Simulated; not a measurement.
Effect of the nuclear size on neutral berkelium, [Rn] 5f9 7s2. Calculated with a radial shooting solver on a logarithmic mesh with Libxc functionals: Dirac Kohn-Sham, LDA (Slater exchange, Perdew-Wang correlation), spin-unpolarised, spherical densities, finite nucleus; open shells fill j = l - 1/2 first; Fermi nuclear charge, rms radius 5.82 fm. The rms radius is varied about that value; shifts are against it.

rms radius (fm)  total energy shift (eV)  density at nucleus (e/bohr^3)  1s1/2 shift (meV)  2s1/2 shift (meV)  6s1/2 shift (meV)  6p1/2 shift (meV)  7s1/2 shift (meV)  5f7/2 shift (meV)  7p1/2 (empty) shift (meV)
4.6639                              -215                      1.084e+07             -82000             -14600              -47.3              0.479              -2.27               6.73                       1.45
5.3443                             -90.2                      9.935e+06             -34400              -6120              -19.8              0.196             -0.952               2.82                      0.608
5.8153                                 0                      9.411e+06              0.000              0.000              0.000              0.000              0.000              0.000                      0.000
6.2631                              88.3                      8.973e+06              33600               5980               19.4             -0.185              0.930              -2.76                     -0.594
6.8039                               198                      8.506e+06              75400              13400               43.4             -0.406               2.08              -6.19                      -1.33

Slopes of the eigenvalues against <r^2> in GHz/fm^2, as finite differences over the two radii next to the reference (eigenvalue slopes, not the field-shift constants of lines): 1s1/2 1540000, 2s1/2 274000, 6s1/2 888, 6p1/2 -8.63, 7s1/2 42.7, 5f7/2 -126, 7p1/2 (empty) -27.2.

Time and hardware: 5 timed runs behind this took 0.22 s of wall time each, on one thread (processor not recorded).
